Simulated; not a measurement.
Species: Fl I. Configuration: [Rn] 5f14 6d10 7s2 7p2 (a chosen configuration; the ground configuration is not known). Method: Dirac Kohn-Sham, XLYP, spin-unpolarised, spherical densities, finite nucleus; open shells fill j = l - 1/2 first; Fermi nuclear charge, rms radius 6.1 fm (estimated from 0.836 A^(1/3) + 0.57 fm); computed with a radial shooting solver on a logarithmic mesh with Libxc functionals.

X-ray form factor f0, the Fourier transform of the density (f0(0) = 114):

sin(theta)/lambda (1/angstrom),f0 (electrons)
0.05,112.502
0.1,108.577
0.15,103.353
0.2,97.747
0.25,92.266
0.3,87.129
0.4,78.051
0.5,70.391
0.6,63.862
0.8,53.429
1,45.691
1.25,38.692
1.5,33.541
2,25.767

Timing: the calculation behind this needed 0.3 s on one thread (processor not recorded).
